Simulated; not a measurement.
Reactions of `F[CH2][GeH]1[CH2][O]1`.

Computed with an electronic-structure code on PBE0-D4/def2-TZVP structures; ΔE is electronic, products minus reactants. CBS: MP2 limit from def2 TZ/QZ plus the TZ coupled-cluster correction, frozen cores. This one scheme is used for every species, atoms too. DFT in def2-TZVPP. No spin–orbit coupling; open shells (•) take unrestricted orbitals. Spin–orbit coupling would lower the free atoms: a little for C, F, O; clearly for Ge. Elements past krypton have def2 core potentials. Bonds to Ge, I are less sure, by a few kJ/mol each and by 10 to 20 or more in all where they break to atoms, as the def2 sets lack core-valence functions. Scalar relativity is left out up to krypton. Each species was taken in one conformer, which may not be the lowest.

```
                                                                        reaction  CCSD(T)/CBS(def2) (kcal/mol)
`F[CH2][GeH]1[CH2][O]1` + `[SiH3]Cl` → `Cl[SiH2][GeH]1[CH2][O]1` + fluoromethane                         -11.9
          `F[CH2][GeH]1[CH2][O]1` + BH₃ → `[BH2][GeH]1[CH2][O]1` + fluoromethane                             ?
                           `F[CH2][GeH]1[CH2][O]1` → 2 C• + F• + Ge• + 5 H• + O•                         848.2
        `F[CH2][GeH]1[CH2][O]1` + `C=N` → `C=[N][GeH]1[CH2][O]1` + fluoromethane                          -8.2
           `F[CH2][GeH]1[CH2][O]1` + HCl → `[Cl][GeH]1[CH2][O]1` + fluoromethane                         -22.6
                                 `F[CH2][GeH]1[CH2][O]1` → `[F][GeH]1[CH2]C[O]1`                             ?
     `F[CH2][GeH]1[CH2][O]1` + `Cl[SiH2]CI` → `Cl[SiH2][GeH]1[CH2][O]1` + `FCCI`                          -5.1
            `F[CH2][GeH]1[CH2][O]1` + H–F → `[F][GeH]1[CH2][O]1` + fluoromethane                         -17.5
              `F[CH2][GeH]1[CH2][O]1` → `[F][GeH]1[CH2][O]1` + `[CH2]` (triplet)                          72.8
           `F[CH2][GeH]1[CH2][O]1` + H₂O → `[OH][GeH]1[CH2][O]1` + fluoromethane                             ?
```

Fill in the missing values. (Estimate.)

Computed: `F[CH2][GeH]1[CH2][O]1` + BH₃ → `[BH2][GeH]1[CH2][O]1` + fluoromethane: -11.2 kcal/mol; `F[CH2][GeH]1[CH2][O]1` → `[F][GeH]1[CH2]C[O]1`: -58.4 kcal/mol; `F[CH2][GeH]1[CH2][O]1` + H₂O → `[OH][GeH]1[CH2][O]1` + fluoromethane: -11.4 kcal/mol.

Largest T1 diagnostic: 0.018, for `[BH2][GeH]1[CH2][O]1`.

Wall-clock times of runs on species here (2 to 10 atoms): PBE0-D4/def2-TZVPP single point (18 runs), 0.15 to 4.2 s each; PBE0-D4/def2-TZVP vibrational analysis (14 runs), 0.8 s to 3 min each; PBE0-D4/def2-TZVP relaxation (18 runs), 0.65 to 68 s each; CCSD(T)/def2-TZVPP single point (18 runs), 0.25 s to 4.4 min each. They ran on 2 to 4 threads of various AMD EPYC, Arm Neoverse and Intel Xeon processors (where recorded). Some hosts were shared with other jobs. The program was a development build.
